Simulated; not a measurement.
The gradient vanishes at this geometry of SiF2 (point group C2v).

```xyz
3

Si     0.0000     0.0000    -0.6878
F      1.2538     0.0000     0.3439
F     -1.2538     0.0000     0.3439
```
Charge 0, spin multiplicity 1.

**Question.** Is this stationary point a minimum or a saddle point for PBE/def2-TZVP, restricted? Give the evidence from the Hessian.

**Answer.** Minimum. Vibrational wavenumbers (cm⁻¹): 317, 806, 824.
